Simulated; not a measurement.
Reactions of CH$_{9}$GaGeOSi (`O[SiH]([GeH3])[CH2][GaH2]`).

Program: an electronic-structure code. Geometries: PBE0-D4/def2-TZVP. ΔE: electronic, gas phase. CBS: MP2 limit from def2 TZ/QZ plus the TZ coupled-cluster correction, frozen cores. This one scheme is used for every species, atoms too. Open shells (•) are unrestricted, without spin–orbit coupling. Spin–orbit coupling would lower the free atoms: a little for C, O, Si; clearly for Ga, Ge. For Ga, Ge outer-core shells are correlated without core-valence functions, so the limit isn't a true one: a few kJ/mol of doubt a bond, and 10 to 20 or more in all where bonds break to atoms. Scalar relativity is left out up to krypton. Each species was taken in one conformer, which may not be the lowest. Close contacts that the SMILES don't draw, and that count in the energies: Ga···O 2.24 Å in `O[SiH]([GeH3])[CH2][GaH2]`; Ga···O 2.24 Å in `O[SiH2][CH2][GaH2]`; Ga···N 2.16 Å in `CC(N)(N)[CH2][GaH2]`.

Problem. Order these by ΔE at CCSD(T)/CBS, lowest first. (Best estimate.)
A. `O[SiH]([GeH3])[CH2][GaH2]` + `CC(N)N` → `O[SiH2][GeH3]` + `CC(N)(N)[CH2][GaH2]`
B. `O[SiH]([GeH3])[CH2][GaH2]` + `[SiH3]S` → `[SiH3][S][GeH3]` + `O[SiH2][CH2][GaH2]`
C. `O[SiH]([GeH3])[CH2][GaH2]` + silanol → `O[SiH]([SiH3])[GeH3]` + `O[CH2][GaH2]`
D. `O[SiH]([GeH3])[CH2][GaH2]` → C• + Ga• + Ge• + 9 H• + O• + Si•
E. `O[SiH]([GeH3])[CH2][GaH2]` + H₂O → `O[SiH](O)[GeH3]` + `[CH3][GaH2]`
F. `O[SiH]([GeH3])[CH2][GaH2]` + SiH₄ → `O[SiH]([SiH3])[GeH3]` + `[CH3][GaH2]`
G. `O[SiH]([GeH3])[CH2][GaH2]` + H₂ → `O[SiH2][GeH3]` + `[CH3][GaH2]`
H. `O[SiH]([GeH3])[CH2][GaH2]` + H₂ → `O[SiH2][CH2][GaH2]` + GeH₄

Solution. E (-55.3 kJ/mol), B (-37.6 kJ/mol), H (-5.4 kJ/mol), A (+19.3 kJ/mol), G (+28.2 kJ/mol), F (+47.6 kJ/mol), C (+253.0 kJ/mol), D (+4398.3 kJ/mol).

Largest T1 diagnostic: 0.013, for Ga•.

Wall-clock times of runs on species here (2 to 17 atoms): PBE0-D4/def2-TZVP relaxation (16 runs), 0.15 to 53 s each on 2 to 4 threads, plus one NVIDIA H100 GPU for 3 of the runs; PBE0-D4/def2-TZVP vibrational analysis (14 runs), 0.15 s to 3.5 min each on 2 to 4 threads, plus one NVIDIA H100 GPU for 2 of the runs. They ran on various AMD EPYC, Arm Neoverse and Intel Xeon processors (where recorded). Some hosts and some GPUs were shared with other jobs. The program was a development build.
